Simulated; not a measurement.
Problem. Np39+, configuration [Kr] 4d10 4f8. Calculated with a radial shooting solver on a logarithmic mesh with Libxc functionals: scalar-relativistic Kohn-Sham, SCAN, spin-polarised, spherical densities, finite nucleus; open shells are filled with parallel spins first (spin-orbit coupling, left out, can overturn this in heavy ions); meta-GGA in the generalised Kohn-Sham scheme; Fermi nuclear charge, rms radius 5.7436 fm. Some entries of the table are withheld. Estimate them.

orbital,occ.,eigenvalue (Ry),<r^2> (bohr^2)
1s down,1,-8867.099,0.0002540
1s up,1,-8867.097,0.0002540
2s up,1,-1755.837,0.003784
2s down,1,-1755.788,0.003784
2p up,3,-1472.559,0.003402
2p down,3,-1472.515,0.003402
3s up,1,-525.7836,0.02409
3s down,1,-525.1042,0.02404
3p up,3,-446.8657,0.02588
3p down,3,-446.0905,0.02581
3d up,5,-379.5680,0.02155
3d down,5,-378.9115,0.02148
4s up,1,-208.1763,0.1049
4s down,1,-206.9794,0.1053
4p up,3,(1),0.1194
4p down,3,(2),0.1199
4d up,5,-154.8202,0.1243
4d down,5,-153.6797,0.1251
4f up,7,(3),0.1105
4f down,1,(4),0.1115

Solution. 
(1) 4p up eigenvalue (Ry): -181.1327
(2) 4p down eigenvalue (Ry): -180.0186
(3) 4f up eigenvalue (Ry): -128.6207
(4) 4f down eigenvalue (Ry): -127.2633

Time and hardware: the calculation behind this took 0.22 s of wall time on one thread (processor not recorded).
